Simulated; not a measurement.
Gas-phase electronic energies from the program, PBE0-D4/def2-TZVP geometries. CCSD(T)/CBS is the MP2 limit (def2-TZVPP, def2-QZVPP) plus CCSD(T) − MP2 in def2-TZVPP, frozen cores. This one scheme is used for every species. Functionals use def2-TZVPP. B3LYP here is the variant with VWN-RPA as its local correlation; programs differ in this. HSE06 is defined as in plane-wave codes. def2 core potentials past Kr. For W outer-core shells are correlated without core-valence functions, which leaves a few kJ/mol of doubt a bond. Each species was taken in one conformer, which may not be the lowest.

Reaction (formal exchange of groups at a W–Cl bond): `[NH]=[W](=[NH])([F])[Cl]` + CH₄ → `[CH3][W](=[NH])(=[NH])[F]` + HCl

```json
{"level": "LDA (SPW92)", "ΔE (kJ/mol)": "134.1", "difference from CCSD(T)/CBS": "-0.1"}
{"level": "PBE-D4", "ΔE (kJ/mol)": "138.8", "difference from CCSD(T)/CBS": "4.6"}
{"level": "revPBE-D4", "ΔE (kJ/mol)": "139.0", "difference from CCSD(T)/CBS": "4.8"}
{"level": "BLYP-D4", "ΔE (kJ/mol)": "142.0", "difference from CCSD(T)/CBS": "7.8"}
{"level": "r2SCAN-D4", "ΔE (kJ/mol)": "145.1", "difference from CCSD(T)/CBS": "10.9"}
{"level": "B97M-V", "ΔE (kJ/mol)": "150.1", "difference from CCSD(T)/CBS": "15.9"}
{"level": "B3LYP-D4", "ΔE (kJ/mol)": "141.3", "difference from CCSD(T)/CBS": "7.1"}
{"level": "r2SCANh-D4", "ΔE (kJ/mol)": "143.8", "difference from CCSD(T)/CBS": "9.6"}
{"level": "r2SCAN0-D4", "ΔE (kJ/mol)": "141.9", "difference from CCSD(T)/CBS": "7.7"}
{"level": "HSE06-D4", "ΔE (kJ/mol)": "138.2", "difference from CCSD(T)/CBS": "4.0"}
{"level": "BHLYP-D4", "ΔE (kJ/mol)": "142.1", "difference from CCSD(T)/CBS": "7.9"}
{"level": "CAM-B3LYP-D4", "ΔE (kJ/mol)": "138.5", "difference from CCSD(T)/CBS": "4.3"}
{"level": "ωB97X-V", "ΔE (kJ/mol)": "136.7", "difference from CCSD(T)/CBS": "2.5"}
{"level": "ωB97M-V", "ΔE (kJ/mol)": "135.0", "difference from CCSD(T)/CBS": "0.8"}
{"level": "B2PLYP", "ΔE (kJ/mol)": "144.7", "difference from CCSD(T)/CBS": "10.5"}
{"level": "PBE-QIDH", "ΔE (kJ/mol)": "141.7", "difference from CCSD(T)/CBS": "7.5"}
{"level": "PBE", "ΔE (kJ/mol)": "139.6", "difference from CCSD(T)/CBS": "5.4"}
{"level": "revPBE", "ΔE (kJ/mol)": "140.8", "difference from CCSD(T)/CBS": "6.6"}
{"level": "BLYP", "ΔE (kJ/mol)": "143.4", "difference from CCSD(T)/CBS": "9.2"}
{"level": "PBE0", "ΔE (kJ/mol)": "138.6", "difference from CCSD(T)/CBS": "4.4"}
{"level": "B3LYP", "ΔE (kJ/mol)": "142.3", "difference from CCSD(T)/CBS": "8.1"}
{"level": "r2SCANh", "ΔE (kJ/mol)": "144.2", "difference from CCSD(T)/CBS": "10.0"}
{"level": "r2SCAN0", "ΔE (kJ/mol)": "142.3", "difference from CCSD(T)/CBS": "8.1"}
{"level": "HSE06", "ΔE (kJ/mol)": "138.8", "difference from CCSD(T)/CBS": "4.6"}
{"level": "BHLYP", "ΔE (kJ/mol)": "142.1", "difference from CCSD(T)/CBS": "7.9"}
{"level": "CAM-B3LYP", "ΔE (kJ/mol)": "139.1", "difference from CCSD(T)/CBS": "4.9"}
{"level": "LC-ωPBE", "ΔE (kJ/mol)": "134.8", "difference from CCSD(T)/CBS": "0.6"}
{"level": "RPA@PBE/def2-TZVPP", "ΔE (kJ/mol)": "128.6", "difference from CCSD(T)/CBS": "-5.6"}
{"level": "HF/def2-SVP", "ΔE (kJ/mol)": "144.6", "difference from CCSD(T)/CBS": "10.4"}
{"level": "MP2/def2-SVP", "ΔE (kJ/mol)": "147.9", "difference from CCSD(T)/CBS": "13.7"}
{"level": "CCSD/def2-SVP", "ΔE (kJ/mol)": "133.8", "difference from CCSD(T)/CBS": "-0.4"}
{"level": "CCSD(T)/def2-SVP", "ΔE (kJ/mol)": "136.2", "difference from CCSD(T)/CBS": "2.0"}
{"level": "HF/def2-TZVPP", "ΔE (kJ/mol)": "142.9", "difference from CCSD(T)/CBS": "8.7"}
{"level": "MP2/def2-TZVPP", "ΔE (kJ/mol)": "145.5", "difference from CCSD(T)/CBS": "11.3"}
{"level": "CCSD/def2-TZVPP", "ΔE (kJ/mol)": "129.5", "difference from CCSD(T)/CBS": "-4.7"}
{"level": "CCSD(T)/def2-TZVPP", "ΔE (kJ/mol)": "132.2", "difference from CCSD(T)/CBS": "-2.0"}
{"level": "MP2/def2-QZVPP", "ΔE (kJ/mol)": "146.4", "difference from CCSD(T)/CBS": "12.2"}
{"level": "HF/CBS(def2)", "ΔE (kJ/mol)": "142.1", "difference from CCSD(T)/CBS": "7.9"}
{"level": "MP2/CBS(def2)", "ΔE (kJ/mol)": "147.5", "difference from CCSD(T)/CBS": "13.3"}
{"level": "CCSD/CBS(def2)", "ΔE (kJ/mol)": "131.5", "difference from CCSD(T)/CBS": "-2.7"}
{"level": "CCSD(T)/CBS", "ΔE (kJ/mol)": "134.2", "difference from CCSD(T)/CBS": "0"}
```

Largest T1 diagnostic among the species: 0.020.

Leaving LDA and LC-ωPBE aside and taking each functional with its dispersion term where it has one, the values spread over 15.1 kJ/mol, from ωB97M-V to B97M-V. LDA lies −5.5 kJ/mol from PBE without D4. From r2SCAN to r2SCAN0 (25 % exact exchange), in def2-TZVPP and without D4, ΔE moves by −3.2 kJ/mol.

CCSD(T)/CBS has its own doubt, a few kJ/mol and more with outer-core shells, so smaller differences from it don't rank the levels.

Wall times of runs on species here (2 to 10 atoms): revPBE-D4/def2-TZVPP single point (4 runs), 0.2 to 2.4 s each on 2 to 4 threads; BHLYP-D4/def2-TZVPP single point (4 runs), 0.25 to 3.7 s each on 2 to 4 threads; LC-wPBE/def2-TZVPP single point (2 runs), 2.9 to 3.2 s each on 4 threads; r2SCAN0-D4/def2-TZVPP single point (4 runs), 0.5 to 6 s each on 2 to 4 threads; wB97M-V/def2-TZVPP single point (4 runs), 0.8 to 14 s each on 2 to 4 threads; CCSD(T)/def2-TZVPP single point (4 runs), 0.25 s to 6 min each on 2 to 4 threads. The processor was Arm Neoverse V1 (where recorded). Some hosts were shared, and the program was a development build.
